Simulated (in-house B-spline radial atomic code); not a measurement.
# RPA and G0W0 on LDA VWN5: the actinium ion Ac⁶⁺

Configuration [Xe] 4f14 5d10 6s2 6p3, highest spin, mean-field start LDA VWN5. Computed with an all-electron radial atomic-structure program (B-spline basis): all electrons, scalar-relativistic (spin-free one-electron X2C), finite nucleus, each spin shell either full or empty, empty states to l = 9 with an (l + 1/2)⁻⁴ tail; G0W0 by contour deformation at full frequency.

Without the two-electron picture change, the correlation of inner shells comes somewhat too large for so heavy an element.

Spin-orbit coupling, left out, splits p levels strongly here.

Command:
```bash
python run_gw.py task.json out
```
Settings (radii: box in bohr, nucleus in fm):
```
Z                        89
electrons                83
configuration            [Xe] 4f14 5d10 6s2 6p3
hamiltonian              x2c
method                   lda,vwn
lmax                     9
rms_radius               5.66974
spin_polarised           True
box_radius               9.29
intervals                66
```

Run time, properties included: 18 s on 1 thread of Arm Neoverse N1, on a shared host.

Energies (hartree):

```
                                     term         value
                         mean-field total  -25689.46220
Hartree-Fock functional on these orbitals  -25697.30200
                      direct second order       -8.5958
                    second-order exchange        2.1237
                         SOSEX correction        2.0131
```

Problem. What is the RPA correlation energy, and what remains with SOSEX?

Solution. RPA gives -7.6324 hartree (-2.5 eV per electron); RPA + SOSEX gives -5.6193, and the second-order doubles -6.4721 hartree (no singles). SOSEX takes back 26 % of the RPA value.

Quasi-particle levels (eV):

| level | occupied | mean field | Σx - vxc | Σc | QP weight | G0W0 |
| --- | --- | --- | --- | --- | --- | --- |
| 6p up | yes | -77.95 | -5.69 | ? | ? | ? |
| 6s down | yes | -98.44 | -2.85 | -3.05 | 0.961 | -104.34 |
| 5d down | yes | -142.45 | -11.71 | 0.77 | 0.916 | -153.39 |
| 6p down | no | -75.32 | 8.57 | -2.97 | 0.945 | -69.73 |

G0W0 = mean field + (Σx - vxc) + Σc, with Σc (partial-wave tail included) taken at the quasi-particle energy. Only the outer levels were computed. Levels of low weight are left out.

Problem. Where does G0W0 put 6p up?

Solution. At -84.46 eV, with Σc = -0.82 eV and a quasi-particle weight of 0.947. The tabulated removal energy is 79 ± 2 eV (NIST, tabulated theory); the calculation leaves out spin-orbit coupling, Breit and QED terms, and what these don't explain is the method's own error.
